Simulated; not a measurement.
Consider the substitution at a C–C bond: methyl methacrylate + `[SiH3]S` → `C=C(C)S[SiH3]` + `COC=O`.

Gas-phase electronic energies from the program, PBE0-D4/def2-TZVP geometries. CCSD(T)/CBS adds triple-zeta CCSD(T) − MP2 to the extrapolated MP2 energy (def2 sets, frozen cores). DFT in def2-TZVPP. One conformer a species, not always the lowest.

| level | ΔE (kJ/mol) |
| --- | --- |
| B2PLYP | 36.3 |
| HF/CBS(def2) | 45.5 |

Q: What does CCSD(T)/CBS give? (An estimate is asked.)

A: the program gave: +34.8 kJ/mol. The listed levels differ from it by 1.5, 10.7 kJ/mol.

Largest T1 diagnostic among the species: 0.015.

From PBE to PBE0 (25 % exact exchange), in def2-TZVPP and without D4, ΔE moves by +3.9 kJ/mol. In def2-TZVPP, CCSD(T) changes the Hartree–Fock value by −8.5 kJ/mol (the triples alone add −2.1 kJ/mol) and MP2 changes it by −14.8 kJ/mol.

CCSD(T)/CBS has its own doubt, a few kJ/mol and more with outer-core shells, so smaller differences from it don't rank the levels.

Wall times of runs on species here: PBE0-D4/def2-TZVP vibrational analysis (2 runs), 28 to 68 s each. They ran on 2 threads (processor not recorded). Development build of the program.
